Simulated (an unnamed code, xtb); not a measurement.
PBE-D3(BJ) against CCSD(T) for [BH2]+, multiplicity 1. Each level is taken at its own relaxed geometries (xtb for GFN1-xTB, GFN2-xTB; the unnamed code for the rest; where no basis is named, def2-TZVP; correlated levels with the program's default frozen cores; DFT functionals carry a dispersion term only where D3 is named; B3LYP without a tag has the VWN-RPA local term).

The structure compared is the lowest at CCSD(T) among those that both levels reach and that pass the checks made (modes over 15 cm⁻¹, clear bonding, no singlet with degenerate open orbitals and, where defined, T1 under 0.022 for singlets or 0.03 for open shells and <S²> within 0.1 of the pure value). Its geometry at PBE-D3(BJ):

```xyz
3

B      0.0000     0.0000    -0.0001
H      1.1861     0.0000     0.0001
H     -1.1861     0.0000     0.0001
```
Charge +1, spin multiplicity 1.

| quantity | GFN1-xTB | GFN2-xTB | BLYP/6-31G* | B3LYP/6-31G* | HF | PBE-D3(BJ) | MP2 | CCSD(T) |
|---|---|---|---|---|---|---|---|---|
| mean B–H bond (Å) | 1.172 | 1.175 | 1.185 | 1.178 | 1.167 | 1.186 | 1.173 | ___ |
| highest mode (cm⁻¹) | 2693 | 2629 | 2937 | 3001 | 3070 | 2886 | 3017 | ___ |
| harmonic zero-point energy (kcal/mol) | 9.56 | 8.38 | 10.81 | 11.03 | 11.35 | 10.62 | 11.12 | ___ |

### Question
Estimate the withheld CCSD(T) values from the levels shown.

### Answer

- mean B–H bond (Å), CCSD(T): 1.177
- highest mode (cm⁻¹), CCSD(T): 2967
- harmonic zero-point energy (kcal/mol), CCSD(T): 10.95

PBE-D3(BJ) − CCSD(T): mean B–H bond (Å) +0.009; highest mode (cm⁻¹) -81; harmonic zero-point energy (kcal/mol) -0.33.

The ab initio and DFT runs are restricted. Only some starts were tried; other isomers or loose complexes may lie lower. Modes are matched by rank, not by symmetry. 

CCSD(T) is a level with limits of its own, so these are differences from it and not errors. Differences are taken before rounding.
Bonds are judged by distance (1.2 times the sum of covalent radii, 1.32 for bridging hydrogen, 1.5 where pieces are held stiffly; atoms across a flat four-ring of two O, N, S or halogen bridges, and doubly bridged s-block atoms, are not joined).
